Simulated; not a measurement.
# C2H2FSe−: structure from calculated spectroscopic constants

These gas-phase data were calculated for one isomer of C2H2FSe− at PBE0-D3(BJ)/def2-SVPD (harmonic, unscaled wavenumbers; equilibrium rotational constants with average atomic masses):

* rotational constants: 11, 2.93, 2.314 GHz
* all wavenumbers above 1500 cm⁻¹: 3276, 3153, 1628

Candidates:

(1) `F/C=C/[Se-]`, a singlet
(2) `C=C(F)[Se-]`, a singlet
(3) `F/C=C\[Se-]`, a singlet

Question: Which candidate do the data belong to? Where the bands don't settle it, estimate the moments of inertia from typical bond lengths.

Answer: Candidate (2). The rotational constants decide: (1) would give 56.69, 1.567, 1.525 GHz; (3) would give 16.39, 2.186, 1.929 GHz.

The same quantities for all candidates:

```
     rotational constants (GHz)  wavenumbers above 1500 cm⁻¹  E above the lowest, PBE0-D3(BJ)/def2-SVPD (kcal/mol)
(1)         56.69, 1.567, 1.525             3229, 3127, 1648                                                   4.9
(2)             11, 2.93, 2.314             3276, 3153, 1628                                                   0.0
(3)         16.39, 2.186, 1.929             3187, 3117, 1654                                                   5.9
```

Harmonic stretches to hydrogen usually lie a few per cent above observed fundamentals. Programs: an electronic-structure code.

Time and hardware: 6 timed runs behind this (inputs of 6 atoms) needed 18 to 85 s of wall time each (median 39 s), on 2 threads of Arm Neoverse V1. Launch command: `dft run input.yaml --threads 2 --pin off --max-ram 4350MiB --events-out events.jsonl --progress --plain --runs-dir runs`. The hosts were shared with other jobs. The program was a development build.
